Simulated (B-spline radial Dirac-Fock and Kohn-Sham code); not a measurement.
# Binding energies of Pu²²⁺ at several levels of theory

System: the Pu²²⁺ ion, configuration 1s2 2s2 2p6 3s2 3p6 3d10 4s2 4p6 4d10 4f14 5s2 5p6 5d4.

The density-functional columns are spherical, spin-unpolarised Dirac-Kohn-Sham results without Breit or QED terms: −ε is minus the orbital energy of the initial state and ΔSCF the difference of two total energies. The reference in the last column comes from Dirac-Fock (average of configuration) total-energy differences with a finite nucleus, the Breit interaction including its frequency dependence, and self-energy and vacuum-polarisation corrections. All numbers are from an atomic code on a B-spline grid, in eV; a selection of levels is shown. The Kohn-Sham columns are given as differences from the reference. For the 1s level of heavy atoms much of the gap between ΔSCF and the reference is the Breit and QED part, -794.4 eV here; for other levels the error of the functional can be larger.

| level | LDA −ε − DF | LDA ΔSCF − DF | Dirac-Fock |
| --- | --- | --- | --- |
| K (1s) | -17.2 | +792.8 | 122316.7 |
| L1 (2s) | -196.2 | -30.5 | 23647.1 |
| L2 (2p1/2) | -119.0 | +95.7 | 22800.9 |
| L3 (2p3/2) | -165.0 | +1.8 | 18590.0 |
| M1 (3s) | -128.7 | -70.9 | 6467.4 |
| M2 (3p1/2) | -103.1 | -41.0 | 6084.9 |
| M3 (3p3/2) | -105.2 | -51.0 | 5099.5 |
| M4 (3d3/2) | -79.8 | -16.2 | 4501.1 |
| M5 (3d5/2) | -83.1 | -22.1 | 4306.1 |
| N1 (4s) | -79.0 | -48.4 | 2079.7 |
| N2 (4p1/2) | -67.9 | -37.1 | 1905.3 |
| N3 (4p3/2) | -66.6 | -38.2 | 1641.3 |
| N4 (4d3/2) | -50.7 | -22.0 | 1363.3 |
| N5 (4d5/2) | -50.6 | -22.5 | 1314.8 |
| N6 (4f5/2) | -29.8 | -0.7 | 949.2 |
| N7 (4f7/2) | -30.3 | -1.4 | 936.7 |
| O1 (5s) | -26.9 | -8.9 | 833.4 |
| O2 (5p1/2) | -18.2 | -0.6 | 757.2 |
| O3 (5p3/2) | -18.7 | -2.5 | 684.9 |
| O4,5 (5d) | -13.2 | +2.0 | 567.5 |

Values without a named source are computed, but for edge energies of neutral atoms, which are taken from tables.
